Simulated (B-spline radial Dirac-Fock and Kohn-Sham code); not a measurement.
Magnetic form factor of the 4d shell of Np⁵⁰⁺

System: the Np⁵⁰⁺ ion, configuration [Kr] 4d7.

The run's input, task.json:

```json
{"items": [{
  "Z": 93,
  "q": 50,
  "cfg": [[1, 0, 2], [2, 0, 2], [2, 1, 6], [3, 0, 2], [3, 1, 6], [3, 2, 10], [4, 0, 2], [4, 1, 6], [4, 2, 7]],
  "A": 237,
  "rrms": 5.7436,
  "do": ["scatter"],
  "s": [0.0, 0.05, 0.1, 0.15, 0.2, 0.25, 0.3, 0.35, 0.4, 0.45, 0.5, 0.6, 0.7, 0.8, 0.9, 1.0, 1.1, 1.2, 1.4, 1.6, 1.8, 2.0, 2.5, 3.0, 3.5, 4.0, 5.0, 6.0],
  "pz": [0, 0.1, 0.15, 0.21, 0.31, 0.46, 0.67, 0.98, 1.4, 2.1, 3.1, 4.5, 6.6, 9.6, 14.0, 21.0, 30.0, 44.0, 65.0, 94.0, 140.0],
  "hv_scatter": [1000, 8047.8, 17479.3, 20000, 30000, 50000, 100000, 1000000]
}]}
```

Run with: `python xray_run.py task.json out`

Calculated with a radial B-spline solver, using relativistic Hartree-Fock (Dirac-Fock) wave functions, averaged over the configuration. ⟨j_K⟩ is the integral of the 4d radial density with the spherical Bessel function j_K(4πsr), s = sin θ/λ.

```
s (Å⁻¹)    ⟨j0⟩    ⟨j2⟩    ⟨j4⟩
      0  1.0000  0.0000  0.0000
   0.05  0.9980  0.0008  0.0000
    0.1  0.9920  0.0032  0.0000
   0.15  0.9821  0.0071  0.0000
    0.2  0.9683  0.0126  0.0001
   0.25  0.9509  0.0194  0.0001
    0.3  0.9300  0.0276  0.0003
   0.35  0.9058  0.0370  0.0005
    0.4  0.8785  0.0474  0.0009
   0.45  0.8485  0.0587  0.0014
    0.5  0.8160  0.0708  0.0020
    0.6  0.7449  0.0965  0.0040
    0.7  0.6677  0.1231  0.0070
    0.8  0.5872  0.1491  0.0113
    0.9  0.5061  0.1733  0.0168
      1  0.4266  0.1946  0.0237
    1.1  0.3510  0.2120  0.0319
    1.2  0.2810  0.2249  0.0412
    1.4  0.1626  0.2360  0.0622
    1.6  0.0769  0.2281  0.0839
```

Radial moments of the shell: ⟨r²⟩ = 0.1089, ⟨r⁴⟩ = 0.01734, ⟨r⁶⟩ = 0.003626 in powers of bohr.
